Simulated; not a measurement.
`C[Se][Ti]([F])([F])[Se]C` + `OBCl` → `C[Se]BCl` + `C[Se][Ti]([OH])([F])[F]`  (redistribution)

Calculated with an electronic-structure code (gas phase, PBE0-D4/def2-TZVP geometries, no zero-point term in ΔE). CCSD(T)/CBS adds triple-zeta CCSD(T) − MP2 to the extrapolated MP2 energy (def2 sets, frozen cores). This one scheme is used for every species. Functionals use def2-TZVPP. For Se, Ti outer-core shells are correlated without core-valence functions, which leaves a few kJ/mol of doubt a bond. Scalar relativity is left out up to krypton. Each species was taken in one conformer, which may not be the lowest.

`C[Se][Ti]([F])([F])[Se]C`:

Cartesian coordinates in Å:
```
C 1.546 1.645 0.997
Se 1.811 -0.244 0.533
Ti -0.392 -0.982 1.127
F -0.834 -0.374 2.710
F -0.399 -2.707 0.829
Se -1.853 0.137 -0.410
C -1.185 -0.743 -2.033
H 0.861 2.095 0.281
H 2.523 2.120 0.941
H 1.152 1.732 2.008
H -1.189 -1.823 -1.903
H -1.863 -0.468 -2.839
H -0.178 -0.388 -2.242
```

`OBCl`:

```xyz
5

O     0.333    0.946    0.348
B     0.246   -0.332   -0.043
Cl   -1.291   -1.018   -0.579
H    -0.501    1.425    0.304
H     1.214   -1.021   -0.031
```

`C[Se]BCl`:

```xyz
8

C    -0.786    0.900    0.677
Se    1.063    0.645    0.108
B     0.905   -1.032   -0.778
Cl    2.315   -1.761   -1.506
H    -1.165    1.816    0.231
H    -1.378    0.049    0.348
H    -0.809    0.976    1.762
H    -0.144   -1.593   -0.842
```

`C[Se][Ti]([OH])([F])[F]`:

Z-matrix (Å, degrees):
```
C
Se 1 1.967
H 1 1.088 2 110.2
H 1 1.088 2 106.5 3 -118.7
H 1 1.088 2 110.1 3 122.6
Ti 2 2.400 1 93.3 3 -60.6
F 6 1.758 2 107.5 1 -57.7
O 6 1.763 2 105.1 1 -179.3
F 6 1.760 2 108.5 1 59.7
H 8 0.958 6 142.5 2 99.4
```

```json
{"species": "`C[Se][Ti]([F])([F])[Se]C`", "r2SCAN-D4 energy (Eh)": "-5932.28207"}
{"species": "`OBCl`", "r2SCAN-D4 energy (Eh)": "-561.53963"}
{"species": "`C[Se]BCl`", "r2SCAN-D4 energy (Eh)": "-2927.12944"}
{"species": "`C[Se][Ti]([OH])([F])[F]`", "r2SCAN-D4 energy (Eh)": "-3566.67695"}
```

**Question.** Work out ΔE.

**Answer.** ΔE = (-2927.12944) + (-3566.67695) − (-5932.28207) − (-561.53963) = 0.01531 Eh = +9.6 kcal/mol. CCSD(T)/CBS gives +10.6 kcal/mol.

Largest T1 diagnostic among the species: 0.022, so the coupled-cluster value is less sure than usual.

The D4 term adds +1.6 kcal/mol with B3LYP and +1.0 kcal/mol with PBE0; it sums over pairs of atoms, weighted by their polarisabilities, and B3LYP, whose exchange is more repulsive, gets the larger term. In def2-TZVPP, CCSD(T) changes the Hartree–Fock value by +2.9 kcal/mol (the triples alone add +1.9 kcal/mol) and MP2 changes it by +5.1 kcal/mol.

B3LYP here is the variant with VWN-RPA as its local correlation; programs differ in this.

Wall times of runs on species here (5 to 13 atoms): PBE0-D4/def2-TZVPP single point (4 runs), 0.95 to 4.7 s each on 2 to 4 threads, plus one NVIDIA H100 GPU for 2 of the runs; r2SCAN-D4/def2-TZVPP single point (4 runs), 1.6 to 4.9 s each on 2 to 4 threads, plus one NVIDIA H100 GPU for 2 of the runs; CCSD(T)/def2-TZVPP single point (4 runs), 6 to 75 s each on 2 to 4 threads, plus one NVIDIA H100 GPU for 2 of the runs; PBE0-D4/def2-TZVP relaxation (4 runs), 8.5 to 76 s each on 2 to 4 threads, plus one NVIDIA H100 GPU for 2 of the runs; PBE0-D4/def2-TZVP vibrational analysis (3 runs), 42 to 97 s each on 2 to 4 threads, plus one NVIDIA H100 GPU for one of the runs. They ran on AMD EPYC 7R13 or Arm Neoverse V1 (where recorded). Some hosts and some GPUs were shared, so the times are rough. The program was a development build.
